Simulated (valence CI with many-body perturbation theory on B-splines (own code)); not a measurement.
The numbers below are computed, except where a source is named.
Run record, Pa XX

Method: valence CI with perturbative core correlation (CI+MBPT): four valence electrons over a frozen Dirac-Fock core [Xe] 4f14, radial functions for each j: 6 s, 6 p, 5 d, 5 f, 1 g, with the one-electron correlation potential Σ1 (screened to all orders), the two-electron term Σ2, the three-electron term Σ3, model QED; selected single and double excitations, second order for the rest, scaled by the run's own slope (own B-spline code, finite nucleus).

Command, and the settings that its task file holds:

```sh
python run_cv.py task.json out
```

```
atom Pa  Z=91  mass_number=231  rms_radius_fm=5.6995
core [Xe] 4f14
valence 5d4
avg = 1
basis = S
breit = 0
cap = 10000
capref = 1200
cscale = 1
de = 0.0
dress = 0
eps = 2e-08
extrap = 1
h = 0.27
hh = 1
l2 = 3
lcore = 6
maxit = 60
n2 = 5
natural = 1
nlev = 21
nno = [3, 3, 3, 3, 1]
nroot = 26
nsp = [3, 3, 2, 2, 0]
pt2 = 1
qed = 1
rpa = 1
s1 = 1
s2 = 1
s3 = 1
screen = 1
tol = 2e-05
whole = 1
```

It took 99 s on 1 thread of Arm Neoverse N1, with other jobs on the host.

Log. The first blocks belong to the next ion, which gives the ionisation energy. Fields: 2J, parity (1 odd), roots, reference size, generating configurations, candidates as configurations/state functions, variational space P, stored matrix elements, Davidson steps; e2 is the range of second-order energies in hartree. The first line gives the box (bohr), its intervals, the orbitals and the steps of their self-consistent field. Window is the range of levels sought, series limit the energy at which the first omitted orbital would enter, core excitation an estimate of the first excitation out of the core, left out the lowest levels not solved, and shifts from estimates the range by which levels moved from their first estimate, all in cm⁻¹.

```
rmax 9.4 intervals 61 orbitals 40 references ['5d4', '5d3 6s', '5d3 5f', '5d3 6p'] scf 5 t 2.8
2J=3 par=0 roots 2 ref 43 generators 5 cand 1140/2795 P 427/998 nnz 0 it 0
2J=3 par=0 roots 2 ref 43 generators 10 cand 1693/4077 P 710/1724 nnz 0 it 5
   second order: generators 19 cand 2876/6618 e2 -0.00001 -0.00001
reference levels 556, estimated 33, window 232558 1/cm; series limit 1836268, core excitation 746338
2J=0 par=0 roots 4 ref 17 generators 7 cand 2731/6322 P 1096/2081 nnz 0 it 5
2J=0 par=0 roots 4 ref 17 generators 15 cand 4020/9191 P 1515/3198 nnz 1.2e+06 it 5
   second order: generators 29 cand 7089/16595 e2 -0.00002 -0.00001
2J=2 par=0 roots 4 ref 36 generators 7 cand 3156/18965 P 726/3542 nnz 3e+06 it 4
2J=2 par=0 roots 4 ref 36 generators 11 cand 3587/21563 P 1195/6156 nnz 6.4e+06 it 5
   second order: generators 24 cand 7178/44563 e2 -0.00003 -0.00002
2J=4 par=0 roots 6 ref 51 generators 9 cand 3325/29071 P 547/3570 nnz 2.9e+06 it 4
2J=4 par=0 roots 6 ref 51 generators 14 cand 4526/40425 P 1320/9110 nnz 1.3e+07 it 7
   second order: generators 32 cand 7207/66180 e2 -0.00004 -0.00002
2J=8 par=0 roots 6 ref 42 generators 8 cand 3308/32429 P 504/3527 nnz 3e+06 it 4
2J=8 par=0 roots 6 ref 42 generators 14 cand 4530/47879 P 1223/8716 nnz 1.3e+07 it 8
   second order: generators 27 cand 6715/76752 e2 -0.00005 -0.00002
2J=6 par=0 roots 5 ref 49 generators 7 cand 3337/33161 P 465/3546 nnz 3.1e+06 it 4
2J=6 par=0 roots 5 ref 49 generators 13 cand 4564/47496 P 1141/8722 nnz 1.4e+07 it 5
   second order: generators 26 cand 7301/78273 e2 -0.00004 -0.00003
2J=10 par=0 roots 2 ref 25 generators 3 cand 2458/22990 P 523/3521 nnz 3.2e+06 it 4
2J=10 par=0 roots 2 ref 25 generators 9 cand 3726/34723 P 871/5677 nnz 6.9e+06 it 5
   second order: generators 17 cand 5686/60272 e2 -0.00004 -0.00003
2J=12 par=0 roots 2 ref 14 generators 2 cand 416/1489 P 702/3109 nnz 2.5e+06 it 3
2J=12 par=0 roots 2 ref 14 generators 10 cand 3987/32759 P 886/4237 nnz 3.8e+06 it 5
   second order: generators 16 cand 5463/49780 e2 -0.00003 -0.00003
left out: unestimated 379188, estimated 271484, shifts from estimates -40 to 0
operators 10.5
```

The Davidson iterations converged.

No measured levels were compared; by estimate terms of the open shell hold to 2 to 4 % of their energy, and close levels can change places. Only levels of the ground parity were solved; by the run's estimate the other parity begins above the list, which can be wrong where configurations are misplaced.

```
Valence energy                            : -74.20012 hartree
Ionisation energy                         : 461.7 eV (NIST: 460 ± 4 eV (theoretical))
Reference configurations for the orbitals : 5d4, 5d3 6s, 5d3 5f, 5d3 6p
Radial orbitals                           : 40
Box radius                                : 9.422 bohr
Largest variational space                 : 9110
Lowest levels                             : (5d3/2^4) J=0 0.000, (5d3/2^3 5d5/2) J=1 7.456, (5d3/2^3 5d5/2) J=2 10.231, (5d3/2^3 5d5/2) J=4 10.250, (5d3/2^3 5d5/2) J=3 11.049, (5d3/2^2 5d5/2^2) J=0 [a] 16.958, (5d3/2^2 5d5/2^2) J=2 [a] 17.338, (5d3/2^2 5d5/2^2) J=4 [a] 17.640, (5d3/2^2 5d5/2^2) J=3 [a] 17.888, (5d3/2^2 5d5/2^2) J=5 18.996, (5d3/2^2 5d5/2^2) J=1 19.579, (5d3/2^2 5d5/2^2) J=6 19.803, (5d3/2^2 5d5/2^2) J=3 [b] 20.556, (5d3/2^2 5d5/2^2) J=4 [b] 20.686 eV
```

Levels are named by their leading jj configuration (3d3/2^4 stands for four electrons in 3d with j = 3/2), which in mixed levels can hold well under half, so a name can repeat and another be missing. Letters in brackets count levels of one name in rising energy.
